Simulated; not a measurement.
`BO[CH2][AlH2]` + NH₃ → `[NH2][AlH2]` + `BOC` at 600 K and 1 bar (ligand exchange at the Al–C bond).

Calculated with an electronic-structure code (gas phase, PBE0-D4/def2-TZVP geometries, no zero-point term in ΔE). CCSD(T)/CBS adds triple-zeta CCSD(T) − MP2 to the extrapolated MP2 energy (def2 sets, frozen cores). This one scheme is used for every species. Each species was taken in one conformer, which may not be the lowest.

```
        species  CCSD(T)/CBS energy (Eh)  H − E (kJ/mol)  S (J/(mol·K))
`BO[CH2][AlH2]`               -383.63629           230.6          415.8
            NH₃                -56.50880           112.4          219.5
  `[NH2][AlH2]`               -299.14566           138.4          304.9
          `BOC`               -141.04597           205.8          323.1
```

H − E and S are ideal-gas, rigid-rotor, harmonic terms from PBE0-D4/def2-TZVP, for one conformer and one mirror image of each species. 1 Eh = 2625.50 kJ/mol, R = 8.31446 J/(mol·K).

By hand: ΔE, ΔH, ΔS and ΔG.

ΔE = (-299.14566) + (-141.04597) − (-383.63629) − (-56.50880) = -0.04654 Eh = -122.2 kJ/mol. Δ(H − E) = 138.4 + 205.8 − 230.6 − 112.4 = 1.2, so ΔH = -121.0 kJ/mol. ΔS = 304.9 + 323.1 − 415.8 − 219.5 = -7.3 J/(mol·K). ΔG = -121.0 − 600 × (-7.3)/1000 = -116.6 kJ/mol.

By hand: the equilibrium constant, and the temperature at which ΔG would vanish if ΔH and ΔS stayed fixed.

log₁₀ K = −ΔG/(RT ln 10) = 10.2. ΔG = 0 at ΔH/ΔS = 16575 K, far beyond where these terms or the molecules hold.

The number of gas molecules stays the same, so ΔS is small and ΔH decides. A doubt of 5 kJ/mol in ΔE shifts log₁₀ K by 0.4 here. Other conformers and mirror images would add mixing entropy, several J/(mol·K) or more a flexible species. Modes under 60 cm⁻¹, often nearly free rotors, make the harmonic entropy too high. These are equilibria of isolated gas molecules and say nothing of rates. Largest T1 diagnostic: 0.014 (customary marks: 0.02 for closed shells, 0.045 for open ones).

Wall-clock times of runs on species here (4 to 10 atoms): PBE0-D4/def2-TZVP relaxation (4 runs), 2.4 to 45 s each; PBE0-D4/def2-TZVP vibrational analysis (4 runs), 7.5 s to 2.4 min each. They ran on 2 to 4 threads of various AMD EPYC, Arm Neoverse and Intel Xeon processors (where recorded). Some hosts were shared, and the program was a development build.
